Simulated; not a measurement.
All-electron atom: neutral livermorium in [Rn] 5f14 6d10 7s1.5 7p4.5 (fractional occupations, a model configuration). Calculated with a radial shooting solver on a logarithmic mesh with Libxc functionals: scalar-relativistic Kohn-Sham, PBE, spin-unpolarised, spherical densities, point nucleus.

Normalised radial functions P(r) = r R(r), r in bohr:

| r | 6d | 7p |
|---|---|---|
| 0.0008216 | 0.0000 | 0.0018 |
| 0.001122 | 0.0001 | 0.0028 |
| 0.001546 | 0.0001 | 0.0046 |
| 0.002129 | 0.0003 | 0.0073 |
| 0.002932 | 0.0006 | 0.0115 |
| 0.004037 | 0.0014 | 0.0179 |
| 0.005515 | 0.0031 | 0.0271 |
| 0.007595 | 0.0069 | 0.0399 |
| 0.01046 | 0.0149 | 0.0558 |
| 0.0144 | 0.0310 | 0.0720 |
| 0.01984 | 0.0613 | 0.0812 |
| 0.02732 | 0.1123 | 0.0709 |
| 0.03732 | 0.1817 | 0.0296 |
| 0.05139 | 0.2507 | -0.0421 |
| 0.07078 | 0.2564 | -0.1034 |
| 0.09747 | 0.1178 | -0.0816 |
| 0.1342 | -0.1595 | 0.0458 |
| 0.1834 | -0.3548 | 0.1467 |
| 0.2525 | -0.1753 | 0.0451 |
| 0.3478 | 0.3160 | -0.1718 |
| 0.4789 | 0.5013 | -0.1396 |
| 0.6595 | -0.0094 | 0.1747 |
| 0.901 | -0.7182 | 0.3073 |
| 1.241 | -0.9892 | 0.0096 |
| 1.709 | -0.7350 | -0.4388 |
| 2.353 | -0.3487 | -0.6564 |
| 3.241 | -0.1065 | -0.5681 |
| 4.427 | -0.0203 | -0.3378 |
| 6.097 | -0.0019 | -0.1351 |
| 8.396 | -0.0001 | -0.0338 |

6d: eigenvalue -27.302 eV, 3 radial nodes at r = 0.113, 0.285, 0.657 bohr, <r> = 1.40 bohr, 90 % of the charge inside 2.05 bohr. 7p: eigenvalue -5.567 eV, 5 radial nodes at r = 0.0430, 0.122, 0.269, 0.559, 1.25 bohr, <r> = 2.99 bohr, 90 % of the charge inside 4.47 bohr.

Run time: the calculation behind this took 0.29 s of wall time on one thread (processor not recorded).
